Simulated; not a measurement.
Species: the radon ion Rn70+. Configuration: [Ne] 3s2 3p4. Method: non-relativistic Kohn-Sham, PBE, spin-polarised, spherical densities, point nucleus; open shells are filled with parallel spins first (spin-orbit coupling, left out, can overturn this in heavy ions); relativity is left out, which matters for an element this heavy; computed with a radial shooting solver on a logarithmic mesh with Libxc functionals.

Normalised radial functions P(r) = r R(r), r in bohr:

| r | 2p down | 3p up |
|---|---|---|
| 0.001395 | 0.0236 | 0.0131 |
| 0.001731 | 0.0358 | 0.0199 |
| 0.002148 | 0.0541 | 0.0301 |
| 0.002666 | 0.0815 | 0.0454 |
| 0.003309 | 0.1221 | 0.0680 |
| 0.004107 | 0.1818 | 0.1011 |
| 0.005097 | 0.2684 | 0.1492 |
| 0.006377 | 0.3978 | 0.2208 |
| 0.007914 | 0.5739 | 0.3178 |
| 0.009822 | 0.8151 | 0.4498 |
| 0.01219 | 1.1355 | 0.6234 |
| 0.01513 | 1.5447 | 0.8407 |
| 0.01878 | 2.0404 | 1.0950 |
| 0.0233 | 2.5994 | 1.3626 |
| 0.02916 | 3.1873 | 1.6021 |
| 0.03618 | 3.6677 | 1.7139 |
| 0.04491 | 3.9424 | 1.6024 |
| 0.05574 | 3.8963 | 1.1648 |
| 0.06917 | 3.4722 | 0.3563 |
| 0.08585 | 2.7238 | -0.7383 |
| 0.1066 | 1.8257 | -1.8616 |
| 0.1333 | 0.9820 | -2.6563 |
| 0.1654 | 0.4227 | -2.7508 |
| 0.2053 | 0.1349 | -2.1840 |
| 0.2548 | 0.0297 | -1.3089 |
| 0.3163 | 0.0041 | -0.5685 |
| 0.3925 | 0.0003 | -0.1680 |
| 0.4872 | 0.0000 | -0.0311 |

2p down: eigenvalue -20105 eV, 0 radial nodes, <r> = 0.0616 bohr, 90 % of the charge inside 0.0990 bohr. 3p up: eigenvalue -8316.7 eV, 1 radial node at r = 0.0746 bohr, <r> = 0.161 bohr, 90 % of the charge inside 0.237 bohr.

Cost: the run behind this took 0.09 s of wall time on one thread (processor not recorded).
